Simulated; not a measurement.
Reactions of CH6O2Si2 (`O=CO[SiH2][SiH3]`).

Calculated with an electronic-structure code (gas phase, PBE0-D4/def2-TZVP geometries, no zero-point term in ΔE). CCSD(T)/CBS is the MP2 limit (def2-TZVPP, def2-QZVPP) plus CCSD(T) − MP2 in def2-TZVPP, frozen cores. This one scheme is used for every species. Functionals use def2-TZVPP. B3LYP here is the variant with VWN-RPA as its local correlation; programs differ in this. For Ge, Mg, Se outer-core shells are correlated without core-valence functions, which leaves a few kJ/mol of doubt a bond. Scalar relativity is left out up to krypton. One conformer a species, not always the lowest.

```csv
reaction,PBE-D4 (eV),B2PLYP (eV),B3LYP-D4 (eV),ωB97M-V (eV),CCSD(T)/CBS(def2) (eV)
`O=CO[SiH2][SiH3]` + `[OH][Mg][N]([SiH3])[SiH3]` → `[SiH3][O][Mg][N]([SiH3])[SiH3]` + `O=CO[SiH3]`,-0.97,-1.33,-1.23,-1.26,-1.30
`O=CO[SiH2][SiH3]` + `[NH2][AlH2]` → `[AlH2][NH][SiH2][SiH3]` + `O=CO`,0.24,0.30,0.30,0.31,0.31
`O=CO[SiH2][SiH3]` + `B[SeH]` → `B[Se][SiH2][SiH3]` + `O=CO`,0.06,0.22,0.20,0.21,0.17
`O=CO[SiH2][SiH3]` + `N[SiH2]F` → `F[SiH2]N[SiH2][SiH3]` + `O=CO`,0.25,0.31,0.30,0.31,0.31
`O=CO[SiH2][SiH3]` + `BS` → `BSC=O` + `O[SiH2][SiH3]`,0.35,0.39,0.41,0.46,0.38
`O=CO[SiH2][SiH3]` + `NB[SeH]` → `NB[Se][SiH3]` + `O=CO[SiH3]`,-0.49,-0.62,-0.57,-0.62,-0.63
`O=CO[SiH2][SiH3]` + `BC=O` → `O=CB[SiH3]` + `O=CO[SiH3]`,0.11,0.07,0.11,0.10,0.10
`O=CO[SiH2][SiH3]` + `[SH][GeH3]` → `[SiH3][SiH2][S][GeH3]` + `O=CO`,0.00,0.18,0.14,0.15,0.12
`O=CO[SiH2][SiH3]` + H–F → `O=CF` + `O[SiH2][SiH3]`,0.25,0.22,0.26,0.26,0.34
`O=CO[SiH2][SiH3]` + `OBCl` → `[SiH3][SiH2]OBCl` + `O=CO`,0.02,0.00,0.00,0.02,0.02
```

Largest T1 diagnostic: 0.021, for `BC=O`.

Wall times of runs on species here (2 to 15 atoms): PBE-D4/def2-TZVPP single point (24 runs), 0.2 to 3.5 s each on 2 to 4 threads, plus one NVIDIA H100 GPU for one of the runs; CCSD(T)/def2-QZVPP single point (7 runs), 0.75 s to 8 min each on 2 to 4 threads. They ran on various AMD EPYC, Arm Neoverse and Intel Xeon processors (where recorded). Some hosts and some GPUs were shared, so the times are rough. The program was a development build.
